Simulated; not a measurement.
**Worked example: C2H2Cl2Si + C2H5AlCl → C2H2ClSi + C2H5AlCl2**

Species: C2H2Cl2Si `C#C[SiH](Cl)Cl`, singlet; C2H5AlCl `C[CH2][Al][Cl]`, doublet; C2H2ClSi `C#C[SiH]Cl`, doublet; C2H5AlCl2 (ethylaluminum dichloride) `C[CH2][Al]([Cl])[Cl]`, singlet. A radical takes Cl: the energy is the difference in strength between the Si–Cl bond broken and the Al–Cl bond made.

Shapes, held fixed at every level: PBE0-D4/def2-TZVP. Flexible molecules stand in one conformer, not always the lowest. Programs: an electronic-structure code. Electronic energies: no zero-point or thermal term.

At CCSD(T)/CBS estimate; 1 Eh = 2625.50 kJ/mol:

| species | energy (Eh) |
| --- | --- |
| C2H2Cl2Si | -1285.990863 |
| C2H5AlCl | -780.937885 |
| C2H2ClSi | -826.099908 |
| C2H5AlCl2 | -1240.841626 |

Work out ΔE of the reaction at this level.


1. Products less reactants: (-826.099908) + (-1240.841626) − [(-1285.990863) + (-780.937885)] = -0.012786 Eh = -33.6 kJ/mol.

Other levels give -47.5 (CCSD/def2-SVP) to -17.4 kJ/mol (MP2/def2-TZVPP). No measured value is set beside it here. Spin contamination: C2H2ClSi (⟨S²⟩ up to 0.83). Open shells run unrestricted unless RO is named. The CBS estimate extrapolates MP2 from def2-TZVPP and def2-QZVPP and adds CCSD(T) − MP2 in the triple-zeta set, cores frozen.

Timing: 27 of the runs behind this (inputs of 6 to 10 atoms) took 1.6 s to 4.8 min of wall time each (median 9.5 s), on 2 to 4 threads of AMD EPYC 7R13 or Intel Xeon Platinum 8259CL (where recorded), plus one NVIDIA H100 GPU for one of the runs. Some hosts and some GPUs were shared, so the times are rough. The program was a development build.
